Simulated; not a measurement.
Reactions of C$_{2}$H$_{9}$AlOSi, SMILES `C[SiH2][Al]([CH3])[OH]`.

Isolated molecules relaxed with PBE0-D4/def2-TZVP; ΔE leaves out vibrations. CCSD(T)/CBS adds triple-zeta CCSD(T) − MP2 to the extrapolated MP2 energy (def2 sets, frozen cores). This one scheme is used for every species. Functionals use def2-TZVPP. Elements past krypton have def2 core potentials. For Br, Ga, Sn, Te outer-core shells are correlated without core-valence functions, which leaves a few kJ/mol of doubt a bond. Scalar relativity is left out up to krypton. Each species was taken in one conformer, which may not be the lowest.

```
                                                                                reaction  B2PLYP (kJ/mol)  CCSD(T)/CBS(def2) (kJ/mol)
          `C[SiH2][Al]([CH3])[OH]` + `BN[SiH3]` → `BN([SiH3])[SiH2]C` + `[CH3][AlH][OH]`              -47                         -50
`C[SiH2][Al]([CH3])[OH]` + `C[CH2][AlH][CH3]` → `C[CH2][AlH][CH2]C` + `C[SiH2][AlH][OH]`               66                          65
                         `C[SiH2][Al]([CH3])[OH]` + HCl → `C[SiH2]Cl` + `[CH3][AlH][OH]`             -107                        -102
      `C[SiH2][Al]([CH3])[OH]` + `[BH2][GaH2]` → `C[BH][GaH2]` + `[CH3][Al]([OH])[SiH3]`              -15                         -13
      `C[SiH2][Al]([CH3])[OH]` + `[CH3][SnH3]` → `C[SiH2][SnH2][CH3]` + `[CH3][AlH][OH]`              -26                         -29
                          `C[SiH2][Al]([CH3])[OH]` + H₂O → `C[SiH2]O` + `[CH3][AlH][OH]`              -99                         -89
       `C[SiH2][Al]([CH3])[OH]` + `[SiH3][TeH]` → `C[SiH2][Te][SiH3]` + `[CH3][AlH][OH]`              -67                         -73
         `C[SiH2][Al]([CH3])[OH]` + `OC1(O)BC1` → `COC1(O)BC1` + `[CH3][Al]([OH])[SiH3]`               73                          76
         `C[SiH2][Al]([CH3])[OH]` + `[OH][Sn][Br]` → `C[O][Sn][Br]` + `C[SiH2][AlH][OH]`               86                          90
```

Largest T1 diagnostic: 0.015, for `C[O][Sn][Br]`.

Wall times of runs on species here (2 to 16 atoms): PBE0-D4/def2-TZVPP single point (22 runs), 0.2 to 4.6 s each on 2 to 4 threads, plus one NVIDIA H100 GPU for 2 of the runs; PBE0-D4/def2-TZVP vibrational analysis (20 runs), 0.8 s to 5 min each on 2 to 4 threads, plus one NVIDIA H100 GPU for one of the runs. They ran on various AMD EPYC, Arm Neoverse and Intel Xeon processors (where recorded). Some hosts and some GPUs were shared, and the program was a development build.
